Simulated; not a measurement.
Program: an electronic-structure code. Geometries: PBE0-D4/def2-TZVP. ΔE: electronic, gas phase. CCSD(T)/CBS adds triple-zeta CCSD(T) − MP2 to the extrapolated MP2 energy (def2 sets, frozen cores). This one scheme is used for every species. DFT in def2-TZVPP. def2 core potentials past Kr. For Ge, In outer-core shells are correlated without core-valence functions, which leaves a few kJ/mol of doubt a bond. Scalar relativity is left out up to krypton.

`C[BH][GeH3]` + `C[NH][InH2]` → `C[N]([GeH3])[InH2]` + `BC`  (cleavage of the Ge–B bond)

(1) Is it downhill or uphill in electronic energy at CCSD(T)/CBS, and by how much? (An estimate is asked.)

(2) What do these levels give: revPBE-D4, r2SCAN-D4, r2SCAN0-D4, BHLYP, MP2/CBS(def2), CCSD/CBS(def2)? (Best estimate.)

Largest T1 diagnostic among the species: 0.016.

## Answers

(1) The calculation gave: Downhill: ΔE = -17.7 kJ/mol.

(2) The calculation gave: revPBE-D4 -4.0, r2SCAN-D4 -7.5, r2SCAN0-D4 -8.9, BHLYP -11.2, MP2/CBS(def2) -26.4, CCSD/CBS(def2) -16.0 kJ/mol.

Leaving LDA and LC-ωPBE aside and taking each functional with its dispersion term where it has one, the values, not all of them listed here, spread over 18.0 kJ/mol, from BHLYP-D4 to PBE-D4. At CCSD(T), def2-SVP lies −6.3 kJ/mol from the extrapolated value and def2-TZVPP −1.8 kJ/mol. From PBE to PBE0 (25 % exact exchange), in def2-TZVPP and without D4, ΔE moves by −4.3 kJ/mol.

Wall-clock times of runs on species here (7 to 12 atoms): revPBE-D4/def2-TZVPP single point (4 runs), 1.2 to 3 s each on 2 threads, plus one NVIDIA H100 GPU for one of the runs; PBE0-D4/def2-TZVP vibrational analysis (4 runs), 38 s to 2.3 min each on 2 threads, plus one NVIDIA H100 GPU for one of the runs. The processor was AMD EPYC 7R13 (where recorded). Some hosts and some GPUs were shared, so the times are rough. The program was a development build.
